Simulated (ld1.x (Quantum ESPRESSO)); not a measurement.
**Logarithmic derivatives: Sc, ultrasoft**

- Element: scandium (Sc)
- Generator: ld1.x (Quantum ESPRESSO) 7.5
- Type: ultrasoft
- Functional: PBE
- Relativity: fully relativistic
- Frozen core: [Ar]
- Valence charge: 3
- Reference configuration: 3d1 4s1.75 4p0 (charge +0.25)
- Partial waves: 4s (bound): rcut 3.05, rcutus 3.50 bohr; 4s channel at -0.05 Ry: rcut 3.05, rcutus 3.50 bohr; 4p (bound, empty): rcut 2.35, rcutus 2.80 bohr; 4p channel at 0.6 Ry: rcut 2.35, rcutus 2.80 bohr; 3d (bound): rcut 2.25, rcutus 2.70 bohr; 3d channel at 0.7 Ry: rcut 2.25, rcutus 2.70 bohr
- Local potential: all-electron potential smoothed inside 2.05 bohr (lloc = -1)
- Core correction: none
- Augmentation charge: PSQ, inside the norm-conserving radii

Open shells are filled in proportion to 2j + 1 (rel_dist='average').

The phase is arctan(r·u′/u) with u = r·R(r), unwrapped; energies in Ry, scanned from -2 to 5 Ry. A pole is an energy at which the radial function vanishes at the test radius. The pseudo phase is shifted by a multiple of π to meet the all-electron one at the reference energy, and phase errors are pseudo minus all-electron; the curves can meet again beyond the range given. Levels narrower than the energy grid can be missing from the lists of poles. Where the grid stepped over a known ghost or core level, its pole and its step of π were put in at the level’s energy.

Task: For each channel, where are the poles, and over which energies does the pseudopotential scatter like the atom?

Result:

```
channel  radius (bohr)  reference energy (Ry)  poles, all-electron      poles, pseudo  unbroken range about the reference energy with phases within 0.05 rad  phase error 1 Ry above the reference energy (rad)
      s           3.81                  -0.40           0.28, 3.96  -0.41, 0.28, 3.81                                                            -0.4 to 1.7                                             +0.001
   p1/2           3.81                  -0.19           0.82, 4.56  -0.78, 0.82, 4.98                                                            -0.8 to 2.1                                             +0.000
   p3/2           3.81                  -0.19           0.83, 4.58  -0.91, 0.83, 4.99                                                            -0.9 to 2.2                                             +0.000
   d3/2           3.81                  -0.35          -0.27, 1.83  -0.28, 1.79, 4.91                                                              below 2.5                                             -0.000
   d5/2           3.81                  -0.35          -0.27, 1.84  -0.27, 1.79, 4.91                                                              below 2.5                                             -0.000
```

Note: ghost states, extra bound levels that the all-electron valence spectrum of the same l lacks: p3/2 at -12.4 eV, p1/2 at -10.6 eV, s at -5.6 eV. A true bound ghost makes a file unfit for plane-wave use.

Phases in the d5/2 channel:

| E (Ry) | all-electron | pseudo |
| --- | --- | --- |
| -2.00 | 1.379 | 1.379 |
| -1.76 | 1.365 | 1.365 |
| -1.52 | 1.347 | 1.347 |
| -1.28 | 1.324 | 1.324 |
| -1.04 | 1.290 | 1.290 |
| -0.80 | 1.232 | 1.232 |
| -0.56 | 1.069 | 1.068 |
| -0.32 | -1.365 | -1.365 |
| -0.08 | -1.830 | -1.831 |
| 0.16 | -2.019 | -2.021 |
| 0.40 | -2.370 | -2.371 |
| 0.64 | -3.331 | -3.331 |
| 0.88 | -4.170 | -4.171 |
| 1.12 | -4.456 | -4.458 |
| 1.36 | -4.583 | -4.587 |
| 1.60 | -4.659 | -4.665 |
| 1.84 | -4.713 | -4.723 |
| 2.08 | -4.759 | -4.775 |
| 2.32 | -4.805 | -4.834 |
| 2.56 | -4.858 | -4.917 |
| 2.80 | -4.934 | -5.084 |
| 3.04 | -5.071 | -5.683 |
| 3.28 | -5.443 | -7.141 |
| 3.52 | -6.655 | -7.550 |
| 3.76 | -7.388 | -7.680 |
| 4.00 | -7.598 | -7.745 |
| 4.24 | -7.691 | -7.785 |
| 4.48 | -7.745 | -7.815 |
| 4.72 | -7.782 | -7.838 |
| 4.96 | -7.810 | -7.857 |

The calculation behind this took 2.5 s of wall time on one thread (processor not recorded).
